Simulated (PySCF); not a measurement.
A GIAO shielding run with PySCF 2.14 (density fitting, non-relativistic, gas phase) on `InChI=1S/C6H10FNSi/c1-2-3-6-4-9(5-7)8-6/h6,8-9H,4-5H2,1H3/t6-,9-/m1/s1`:

```
$ OMP_NUM_THREADS=1 python probes_run.py task.json out

{"job": {"kind": "nmr", "xc": "PBE0", "basis": "pcSseg-1"}, "charge": 0, "multiplicity": 1}
C      3.753863     0.247748     0.765547
C      2.502273    -0.102594     0.129925
C      1.474656    -0.393992    -0.415795
C      0.205539    -0.723009    -1.029228
C     -0.624698     0.496343    -1.479376
Si    -2.094839    -0.246399    -0.512858
C     -2.868499     0.661665     0.982854
F     -4.144793     1.081547     0.662209
N     -0.770452    -1.242325    -0.066938
H      4.584869     0.056634     0.087239
H      3.752984     1.303605     1.035321
H      3.891482    -0.346858     1.668326
H      0.373204    -1.425344    -1.857013
H     -0.721262     0.576811    -2.556127
H     -0.213736     1.426577    -1.097953
H     -3.188390    -0.777153    -1.336608
H     -2.971951     0.004253     1.848277
H     -2.319792     1.553991     1.290521
H     -0.630262    -2.142250     0.361785
```

Hardware: 1 thread of an Intel Xeon, shared host. The job also computes population analyses, field gradients, ring-centre shieldings.

Problem. How large is the calculation?

Solution. 76 electrons, 210 basis functions and 1104 auxiliary functions.

Problem. How long does it take, and how much memory does it need?

Solution. 3.7 min of wall time, with 14 SCF cycles and 5 response iterations; peak memory 0.92 GiB. Times on a shared host scatter by some tens of per cent.
